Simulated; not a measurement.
Reactions of `NB[SiH2]Cl`.

Calculated with an electronic-structure code (gas phase, PBE0-D4/def2-TZVP geometries, no zero-point term in ΔE). CCSD(T)/CBS adds triple-zeta CCSD(T) − MP2 to the extrapolated MP2 energy (def2 sets, frozen cores). This one scheme is used for every species. Double bonds are as drawn, so ΔE can hold a change between cis and trans. DFT in def2-TZVPP. B3LYP here is the variant with VWN-RPA as its local correlation; programs differ in this. def2 core potentials past Kr. For Sn outer-core shells are correlated without core-valence functions, which leaves a few kJ/mol of doubt a bond. Each species was taken in one conformer, which may not be the lowest.

| reaction | CCSD(T)/CBS(def2) (kJ/mol) |
| --- | --- |
| `NB[SiH2]Cl` + `C[SiH3]` → `C[SiH2]BN` + `[SiH3]Cl` | 7 |
| `NB[SiH2]Cl` + `BN/C(C)=C\F` → `BN[SiH2]Cl` + `C/C(BN)=C\F` | -136 |
| `NB[SiH2]Cl` + `FCS` → `FCS[SiH2]Cl` + `BN` | ? |
| `NB[SiH2]Cl` + `CCS` → `CCS[SiH2]Cl` + `BN` | -80 |
| `NB[SiH2]Cl` + `B[SiH](Cl)[SnH3]` → `B[SiH](Cl)BN` + `Cl[SiH2][SnH3]` | -2 |

(1) Fill in the missing values. (An estimate is asked.)

Largest T1 diagnostic: 0.013, for `BN/C(C)=C\F`.

Results:

(1) Computed: `NB[SiH2]Cl` + `FCS` → `FCS[SiH2]Cl` + `BN`: -74.7 kJ/mol.

Wall times of runs on species here (5 to 13 atoms): PBE0-D4/def2-TZVPP single point (15 runs), 0.65 to 4.3 s each; CCSD(T)/def2-TZVPP single point (15 runs), 2.1 s to 10 min each. They ran on 2 to 4 threads of various Arm Neoverse and Intel Xeon processors (where recorded). Some hosts were shared with other jobs. The program was a development build.
